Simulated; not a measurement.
`F[Si]1(F)BC1` + `[OH][GaH][Br]` → `F[Si]1(Br)BC1` + `[OH][GaH][F]`  (redistribution)

Calculated with an electronic-structure code (gas phase, PBE0-D4/def2-TZVP geometries, no zero-point term in ΔE). CBS: MP2 limit from def2 TZ/QZ plus the TZ coupled-cluster correction, frozen cores. Functionals use def2-TZVPP. For Br, Ga outer-core shells are correlated without core-valence functions, which leaves a few kJ/mol of doubt a bond. Scalar relativity is left out up to krypton. One conformer a species, not always the lowest.

**Question.** Is it downhill or uphill in electronic energy at CCSD(T)/CBS, and by how much? (An estimate is asked.)

**Answer.** Computed: Uphill: ΔE = +92.0 kJ/mol.

**Question.** What do these levels give: r2SCAN-D4, ωB97X-V, ωB97M-V, B2PLYP, PBE, PBE0, HF/def2-TZVPP, MP2/def2-TZVPP, SCS-MP2/def2-TZVPP, CCSD/def2-TZVPP, HF/def2-QZVPP, MP2/def2-QZVPP? (Best estimate.)

**Answer.** The calculation gave: r2SCAN-D4 89.4, ωB97X-V 90.5, ωB97M-V 93.0, B2PLYP 91.4, PBE 83.1, PBE0 90.0, HF/def2-TZVPP 107.5, MP2/def2-TZVPP 88.3, SCS-MP2/def2-TZVPP 89.5, CCSD/def2-TZVPP 94.9, HF/def2-QZVPP 106.4, MP2/def2-QZVPP 88.1 kJ/mol.

Largest T1 diagnostic among the species: 0.015.

In def2-TZVPP, CCSD(T) changes the Hartree–Fock value by −15.7 kJ/mol (the triples alone add −3.1 kJ/mol) and MP2 changes it by −19.2 kJ/mol. From PBE to PBE0 (25 % exact exchange), in def2-TZVPP and without D4, ΔE moves by +6.9 kJ/mol.

Wall-clock times of runs on species here (5 to 8 atoms): PBE0-D4/def2-TZVPP single point (4 runs), 1.9 to 4.9 s each on 2 to 4 threads; PBE0-D4/def2-TZVP vibrational analysis (3 runs), 46 s to 2 min each on 2 threads. They ran on Arm Neoverse V1 or Intel Xeon 6975P-C (where recorded). Some hosts were shared, so the times are rough. The program was a development build.
